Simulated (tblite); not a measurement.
C6H11FOS.
Numbering: `[CH3:1][CH2:2][C@@:3]1([F:4])[C@H:5]([CH3:6])[CH2:7][S@@:8]1=[O:9]` (hydrogens: H10, H11, H12 on C1; H13, H14 on C2; H15 on C5; H16, H17, H18 on C6; H19, H20 on C7)

Computed with GFN2-xTB (tblite), gas phase: L-BFGS steps from a force-field or distance-geometry start until the largest atomic force falls under 0.01 eV/Å.

Step 17: E = -829.4151 eV
```
atom  x, y, z in Å  |  force x, y, z in eV/Å
C1      2.7085   -0.1492   -0.5452   -0.014  -0.008   0.014
C2      1.4819   -0.4921    0.3105   -0.001   0.030  -0.034
C3      0.2170   -0.0045   -0.3654   -0.007  -0.042   0.030
F4      0.0981   -0.5466   -1.6155    0.000   0.011   0.008
C5     -1.1346   -0.0213    0.3715    0.043  -0.019   0.023
C6     -2.0338   -1.2263    0.1326    0.033   0.033  -0.007
C7     -1.6352    1.2996   -0.2091    0.005  -0.019   0.025
S8      0.1026    1.9005   -0.4933   -0.022  -0.023  -0.047
O9      0.2438    2.3716   -1.8619    0.033   0.002  -0.050
H10     2.9784   -0.9860   -1.1840   -0.035   0.046  -0.037
H11     3.5634    0.0977    0.0789   -0.016  -0.058   0.005
H12     2.4939    0.7081   -1.1816    0.027  -0.004   0.044
H13     1.5520    0.0025    1.2810   -0.048  -0.013  -0.003
H14     1.4228   -1.5720    0.4753   -0.014   0.056   0.020
H15    -0.9399    0.0908    1.4420    0.003   0.002  -0.002
H16    -2.1618   -1.3945   -0.9341    0.015  -0.015   0.005
H17    -1.6038   -2.1203    0.5797   -0.013   0.022  -0.025
H18    -3.0116   -1.0456    0.5755    0.039  -0.025  -0.001
H19    -2.1075    1.1698   -1.1795   -0.010   0.009   0.002
H20    -2.2392    1.9284    0.4356   -0.017   0.015   0.030
```

Step 18: E = -829.4162 eV
```
atom  x, y, z in Å  |  force x, y, z in eV/Å
C1      2.7078   -0.1491   -0.5449   -0.015  -0.007   0.021
C2      1.4827   -0.4915    0.3119   -0.043   0.035  -0.047
C3      0.2177   -0.0053   -0.3648   -0.022   0.004   0.018
F4      0.0985   -0.5472   -1.6155    0.008   0.015   0.028
C5     -1.1346   -0.0206    0.3708    0.051  -0.030   0.016
C6     -2.0325   -1.2267    0.1304    0.033   0.032   0.013
C7     -1.6351    1.3007   -0.2097    0.009  -0.030   0.036
S8      0.1028    1.9022   -0.4954   -0.024  -0.055  -0.069
O9      0.2427    2.3694   -1.8657    0.032   0.002  -0.032
H10     2.9731   -0.9846   -1.1871   -0.026   0.042  -0.039
H11     3.5624    0.0924    0.0804    0.014  -0.056   0.007
H12     2.4966    0.7114   -1.1778    0.018  -0.001   0.044
H13     1.5510    0.0042    1.2826   -0.041  -0.027  -0.018
H14     1.4218   -1.5714    0.4746   -0.003   0.052   0.036
H15    -0.9419    0.0921    1.4422    0.003  -0.006  -0.023
H16    -2.1616   -1.3978   -0.9362    0.016   0.002   0.028
H17    -1.6033   -2.1198    0.5798    0.006   0.013  -0.030
H18    -3.0081   -1.0471    0.5776    0.013  -0.018  -0.018
H19    -2.1090    1.1718   -1.1800   -0.009   0.015   0.020
H20    -2.2364    1.9276    0.4397   -0.021   0.019   0.008
```

Step 19: E = -829.4176 eV
```
atom  x, y, z in Å  |  force x, y, z in eV/Å
C1      2.7068   -0.1492   -0.5441   -0.008  -0.002   0.022
C2      1.4830   -0.4901    0.3130   -0.073   0.029  -0.041
C3      0.2184   -0.0060   -0.3640   -0.031   0.057  -0.012
F4      0.0993   -0.5477   -1.6148    0.012   0.010   0.032
C5     -1.1338   -0.0203    0.3698    0.035  -0.025   0.006
C6     -2.0304   -1.2268    0.1281    0.023   0.015   0.033
C7     -1.6350    1.3015   -0.2099    0.006  -0.030   0.038
S8      0.1026    1.9033   -0.4992   -0.015  -0.070  -0.074
O9      0.2417    2.3668   -1.8713    0.025  -0.006  -0.013
H10     2.9660   -0.9819   -1.1916   -0.017   0.031  -0.040
H11     3.5616    0.0846    0.0825    0.045  -0.056   0.011
H12     2.5004    0.7155   -1.1721    0.007   0.013   0.039
H13     1.5492    0.0056    1.2840   -0.031  -0.031  -0.025
H14     1.4206   -1.5697    0.4743    0.005   0.034   0.049
H15    -0.9444    0.0936    1.4418    0.010  -0.016  -0.029
H16    -2.1612   -1.4021   -0.9380    0.018   0.025   0.045
H17    -1.6024   -2.1189    0.5793    0.033  -0.006  -0.030
H18    -3.0036   -1.0492    0.5799   -0.018  -0.005  -0.034
H19    -2.1109    1.1748   -1.1800   -0.009   0.017   0.042
H20    -2.2331    1.9269    0.4449   -0.017   0.016  -0.020
```

Task: Estimate the geometry and energy of step 20. (The exact step hangs on the optimiser's Hessian estimate; all steps are aligned on step 19, rigid shifts and turns removed.)

Result: E = -829.4192 eV, largest force 0.110 eV/Å
```
atom  x, y, z in Å  |  force x, y, z in eV/Å
C1      2.7054   -0.1493   -0.5426    0.005   0.004   0.017
C2      1.4821   -0.4879    0.3139   -0.077   0.015  -0.020
C3      0.2187   -0.0058   -0.3632   -0.031   0.093  -0.050
F4      0.1007   -0.5482   -1.6134    0.010  -0.005   0.014
C5     -1.1326   -0.0201    0.3686    0.000  -0.007  -0.003
C6     -2.0274   -1.2268    0.1258    0.005  -0.014   0.048
C7     -1.6349    1.3021   -0.2095   -0.002  -0.016   0.028
S8      0.1022    1.9036   -0.5051    0.003  -0.059  -0.056
O9      0.2408    2.3633   -1.8787    0.011  -0.019   0.000
H10     2.9568   -0.9780   -1.1980   -0.010   0.019  -0.036
H11     3.5616    0.0736    0.0852    0.067  -0.057   0.012
H12     2.5053    0.7210   -1.1640   -0.004   0.033   0.036
H13     1.5463    0.0067    1.2854   -0.020  -0.021  -0.024
H14     1.4192   -1.5669    0.4750    0.007   0.009   0.055
H15    -0.9474    0.0951    1.4408    0.024  -0.027  -0.018
H16    -2.1604   -1.4070   -0.9394    0.021   0.050   0.052
H17    -1.6005   -2.1179    0.5783    0.065  -0.031  -0.023
H18    -2.9984   -1.0520    0.5821   -0.050   0.011  -0.046
H19    -2.1136    1.1790   -1.1790   -0.013   0.010   0.061
H20    -2.2292    1.9263    0.4510   -0.009   0.010  -0.047
```

The energy changes by -0.0016 eV. The first-order estimate −F·Δx gives -0.0021 eV and the mean of the old and new forces, exact on a quadratic surface, -0.0016 eV. The step makes an angle of 71° with the force vector and moves no atom by more than 0.012 Å.

The cost below is that of the whole relaxation. The run took 1.6 s of wall time on one thread of an Intel Xeon at 2.70 GHz, on a shared host.
